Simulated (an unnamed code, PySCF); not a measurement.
Two conformers of C2H5BO (SMILES C=CBO), B3LYP-D3(BJ)/def2-TZVP minima.
Conformer 1 (charge 0, multiplicity 1):
```xyz
9

C      1.617    -0.073    -0.018
C      0.384    -0.417    -0.399
B     -0.868     0.247     0.215
O     -2.099    -0.146    -0.213
H      1.777     0.688     0.739
H      2.510    -0.526    -0.436
H      0.272    -1.185    -1.162
H     -0.767     1.096     1.057
H     -2.825     0.315     0.218
```
Conformer 2 (charge 0, multiplicity 1):
```xyz
9

C      1.29842     0.21249     0.29141
C      0.41197    -0.27959    -0.57688
B     -1.11665    -0.39437    -0.28842
O     -1.76133     0.42094     0.58490
H      1.00118     0.58791     1.26720
H      2.36322     0.24404     0.08942
H      0.79668    -0.67636    -1.51347
H     -1.79476    -1.22100    -0.81987
H     -1.19872     1.10595     0.96569
```

No zero-point or thermal terms.

Frozen-core correlation. CBS(a, b) extrapolates the correlation energy as X⁻³ and adds the Hartree–Fock energy of set b.

The values were computed with the unnamed code with Gaussian orbitals; PySCF for the dispersion terms. Each number belongs to the level named beside it.

PBE/def2-TZVPP gives 10.6 kJ/mol for the electronic energy of conformer 2 less that of conformer 1.

How do the other levels lie against it? Give each less PBE: PBE-D3(BJ)/def2-TZVPP, r2SCAN/def2-TZVPP, B3LYP/def2-TZVPP, wB97M-V/def2-TZVPP, B2PLYP/def2-TZVPP, MP2/CBS(cc-pVTZ, cc-pVQZ), MP2/CBS(cc-pVTZ, cc-pVQZ) + ΔCCSD(T)/cc-pVTZ.

PBE-D3(BJ)/def2-TZVPP -0.7; r2SCAN/def2-TZVPP -0.1; B3LYP/def2-TZVPP 0.9; wB97M-V/def2-TZVPP -0.4; B2PLYP/def2-TZVPP 0.6; MP2/CBS(cc-pVTZ, cc-pVQZ) -0.2; MP2/CBS(cc-pVTZ, cc-pVQZ) + ΔCCSD(T)/cc-pVTZ -0.8 kJ/mol. 2 of 7 lie above PBE; the widest gap is to B3LYP/def2-TZVPP.
